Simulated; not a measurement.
Reaction (ligand exchange at a B–C bond): `B[CH2][AlH][GeH3]` + `C[SiH2]N` → `BN[SiH2]C` + `[CH3][AlH][GeH3]`

Computed with an electronic-structure code on PBE0-D4/def2-TZVP structures; ΔE is electronic, products minus reactants. CBS: MP2 limit from def2 TZ/QZ plus the TZ coupled-cluster correction, frozen cores. This one scheme is used for every species. For Ge outer-core shells are correlated without core-valence functions, which leaves a few kJ/mol of doubt a bond. Scalar relativity is left out up to krypton. One conformer a species, not always the lowest.

Q: Is it downhill or uphill in electronic energy at CCSD(T)/CBS, and by how much? (Estimate.)

A: the program gave: Downhill: ΔE = -101.1 kJ/mol.

Q: What do these levels give: MP2/def2-TZVPP, CCSD/def2-TZVPP, CCSD(T)/def2-TZVPP, SCS-MP2/def2-QZVPP, HF/CBS(def2), CCSD/CBS(def2)? (Estimate.)

A: the program gave: MP2/def2-TZVPP -102.3, CCSD/def2-TZVPP -104.2, CCSD(T)/def2-TZVPP -103.3, SCS-MP2/def2-QZVPP -103.7, HF/CBS(def2) -110.7, CCSD/CBS(def2) -102.0 kJ/mol.

Largest T1 diagnostic among the species: 0.012.

In def2-TZVPP, CCSD(T) changes the Hartree–Fock value by +7.5 kJ/mol (the triples alone add +0.8 kJ/mol) and MP2 changes it by +8.6 kJ/mol.

Wall times of runs on species here (10 to 12 atoms): PBE0-D4/def2-TZVPP single point (4 runs), 2.5 to 5 s each on 2 to 4 threads; PBE0-D4/def2-TZVP vibrational analysis (3 runs), 96 s to 3.8 min each on 2 threads. The processor was Arm Neoverse V1 (where recorded). Some hosts were shared with other jobs. The program was a development build.
